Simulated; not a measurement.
C16H36Si16, a nanocrystal cut from zinc blende SiC (hydrogen-capped). Total charge 0; singlet. Geometry PBE-D4/def2-SVP, basis def2-SVP.

```json
{"run": "A", "HOMO (eV)": "-6.18", "LUMO (eV)": "-1.37"}
{"run": "B", "HOMO (eV)": "-6.47", "LUMO (eV)": "-1.20"}
{"run": "C", "HOMO (eV)": "-7.32", "LUMO (eV)": "-0.63"}
{"run": "D", "HOMO (eV)": "-10.07", "LUMO (eV)": "2.79"}
```

Single mean-field runs in def2-SVP are fitted with def2-universal-jkfit.

Q: The runs used HF, PBE, PBE0, r2SCAN. Estimate which is which.

A: A PBE (0 % exact exchange); B r2SCAN (0 % exact exchange); C PBE0 (25 % exact exchange); D HF (100 % exact exchange). Exact exchange lowers occupied and raises empty levels; among semilocal functionals meta-GGAs tend to open the gap a little, and such runs are hard to tell apart. The gap grows from 4.81 eV (PBE) to 12.86 eV (HF).

Timing: 4 timed runs behind this (inputs of 68 atoms) took 3.4 to 10 s of wall time each, on one NVIDIA H100 GPU, with 4 threads of AMD EPYC 7R13. The hosts and some GPUs were shared, so the times are rough. The program was a development build.
